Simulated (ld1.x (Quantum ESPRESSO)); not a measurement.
# Pseudopotential generation for iridium: ultrasoft, LDA (PZ), fully relativistic.

- Element: iridium
- Generator: ld1.x (Quantum ESPRESSO) 7.5
- Type: ultrasoft
- Functional: LDA (PZ)
- Relativity: fully relativistic
- Frozen core: [Xe] 4f14
- Valence charge: 9
- Reference configuration: 5d7 6s1 6p1
- Partial waves: 6s (bound): rcut 1.45, rcutus 1.90 bohr; 6s channel at 0.05 Ry: rcut 1.45, rcutus 1.90 bohr; 6p (bound): rcut 2.30, rcutus 2.95 bohr; 6p channel at 4.4 Ry: rcut 2.30, rcutus 2.95 bohr; 5d (bound): rcut 1.40, rcutus 1.95 bohr; 5d channel at 1.55 Ry: rcut 1.40, rcutus 1.95 bohr
- Local potential: all-electron potential smoothed inside 1.45 bohr (lloc = -1)
- Core correction: none
- Augmentation charge: built from norm-conserving waves at rcut, not smoothed further

Open shells are filled in proportion to 2j + 1 (rel_dist='average').

(1) Does this generation succeed?

Results:

(1) No. ld1.x (Quantum ESPRESSO) 7.5 stopped with "run_pseudo: Errors in PS-KS equation": the pseudo-atom solver did not find the valence states with the expected number of nodes, which is the usual sign of a ghost state. Before that it printed "Warning: n=1, l=0 expected 0 nodes, found 1".

Timing: the run behind this lasted 2.3 s of wall time on one thread (processor not recorded).
